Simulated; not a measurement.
Reactions of `FC[S][GaH2]`.

Calculated with an electronic-structure code (gas phase, PBE0-D4/def2-TZVP geometries, no zero-point term in ΔE). CBS: MP2 limit from def2 TZ/QZ plus the TZ coupled-cluster correction, frozen cores. This one scheme is used for every species, atoms too. For atomizations the MP2-based limit and the directly extrapolated one differ by several kJ/mol either way, and by 10 to 25 for some Ge, Se and Sn compounds, so smaller differences from it don't rank the levels. No spin–orbit coupling; open shells (•) take unrestricted orbitals. Spin–orbit coupling would lower the free atoms: a little for C, F, S; clearly for Ga. Bonds to Ga, Se are less sure, by a few kJ/mol each and by 10 to 20 or more in all where they break to atoms, as the def2 sets lack core-valence functions. Scalar relativity is left out up to krypton. Each species was taken in one conformer, which may not be the lowest. Close contacts that the SMILES don't draw, and that count in the energies: Ga···O 2.28 Å in `O[SiH](F)[O][GaH2]`.

```tsv
reaction	CCSD(T)/CBS(def2) (kJ/mol)
`FC[S][GaH2]` → `F[CH2][GaH][SH]`	?
`FC[S][GaH2]` + `CB[SiH3]` → `[SiH3]B[CH2][GaH2]` + `FCS`	67
`FC[S][GaH2]` + `O[SiH2][SeH]` → `FCO[SiH2][SeH]` + `[SH][GaH2]`	0
`FC[S][GaH2]` → C• + F• + Ga• + 4 H• + S•	2478
`FC[S][GaH2]` + `O[SiH](O)F` → `O[SiH](F)[O][GaH2]` + `FCS`	9
`FC[S][GaH2]` + CH₄ → `[CH3][GaH2]` + `FCS`	?
`FC[S][GaH2]` → `[CH]F` + `[SH][GaH2]`	352
`FC[S][GaH2]` + H₂ → `C[S][GaH2]` + H–F	?
`FC[S][GaH2]` + NH₃ → `[NH2][GaH2]` + `FCS`	45
`FC[S][GaH2]` + `N=CO` → `O/C=N/CF` + `[SH][GaH2]`	-14
```

Fill in the missing values. (Best estimate.)

The program gave: `FC[S][GaH2]` → `F[CH2][GaH][SH]`: -25.6 kJ/mol; `FC[S][GaH2]` + CH₄ → `[CH3][GaH2]` + `FCS`: +116.5 kJ/mol; `FC[S][GaH2]` + H₂ → `C[S][GaH2]` + H–F: -107.5 kJ/mol.

Largest T1 diagnostic: 0.018, for `[CH]F`.

Wall times of runs on species here (2 to 12 atoms): PBE0-D4/def2-TZVP relaxation (20 runs), 0.15 s to 1.7 min each; PBE0-D4/def2-TZVP vibrational analysis (17 runs), 0.15 s to 2.2 min each. They ran on 2 to 4 threads of various AMD EPYC, Arm Neoverse and Intel Xeon processors (where recorded). Some hosts were shared, and the program was a development build.
